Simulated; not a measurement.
Species: Pu I. Configuration: [Rn] 5f6 7s2.

Method: Dirac Kohn-Sham, PBE, spin-unpolarised, spherical densities, finite nucleus; open shells are shared between the two j in proportion to 2j + 1; Fermi nuclear charge, rms radius 5.8948 fm; computed with a radial shooting solver on a logarithmic mesh with Libxc functionals.

Energy parts (hartree):
| part | energy |
|---|---|
| total | -29669.6549 |
| kinetic | 36705.8078 |
| electron-nucleus | -76918.9441 |
| Hartree | 11041.6069 |
| exchange-correlation | -498.1255 |

Orbitals (lengths in bohr, moments of r in powers of bohr; r(max) is where P^2 peaks):
orbital,occ.,eigenvalue (hartree),r(max),<r^2>
1s1/2,2,-4478.602,0.007818,0.0002466
2s1/2,2,-843.3149,0.04700,0.003618
2p1/2,2,-814.7712,0.03331,0.002477
2p3/2,4,-658.1894,0.04250,0.003639
3s1/2,2,-214.3129,0.1328,0.02341
3p1/2,2,-201.0933,0.1227,0.02096
3p3/2,4,-164.8122,0.1409,0.02705
3d3/2,4,-143.6644,0.1081,0.02024
3d5/2,6,-136.3893,0.1130,0.02186
4s1/2,2,-55.23778,0.2951,0.1081
4p1/2,2,-49.19602,0.2907,0.1074
4p3/2,4,-39.63480,0.3258,0.1344
4d3/2,4,-29.96352,0.3132,0.1330
4d5/2,6,-28.21634,0.3232,0.1415
4f5/2,6,-15.49333,0.2735,0.1335
4f7/2,8,-15.02951,0.2779,0.1376
5s1/2,2,-12.31406,0.6099,0.4585
5p1/2,2,-9.92276,0.6259,0.4954
5p3/2,4,-7.60232,0.6980,0.6206
5d3/2,4,-4.08432,0.7502,0.7791
5d5/2,6,-3.73913,0.7737,0.8331
6s1/2,2,-1.78816,1.297,2.258
6p1/2,2,-1.09942,1.415,2.863
6p3/2,4,-0.73714,1.620,3.895
7s1/2,2,-0.14203,3.495,19.38
5f5/2,2.57143,-0.09155,0.9828,2.583
5f7/2,3.42857,-0.05440,1.004,2.948

The highest occupied level is 5f7/2 at -1.480 eV. The density falls to 0.001 e/bohr^3 at r = 5.24 bohr. Summed over all electrons, <r^2> = 98.53 bohr^2, which gives a Langevin (diamagnetic) susceptibility term of -78 x 10^-6 cm^3/mol. For comparison, the ionisation energy in NIST's Atomic Spectra Database is 6.026 eV (measured). In exact Kohn-Sham theory the highest level is minus the ionisation energy, but local and semilocal functionals leave it too shallow, through self-interaction and a potential that decays too fast; potentials with the right tail come closer. The electron density at the nucleus is 7.245e+06 e/bohr^3.

Beside tabulated values, note that spin-unpolarised runs miss the spin-polarisation part of the exchange energy of open shells.

Cost: the calculation behind this took 0.19 s (wall time) on one thread (processor not recorded).
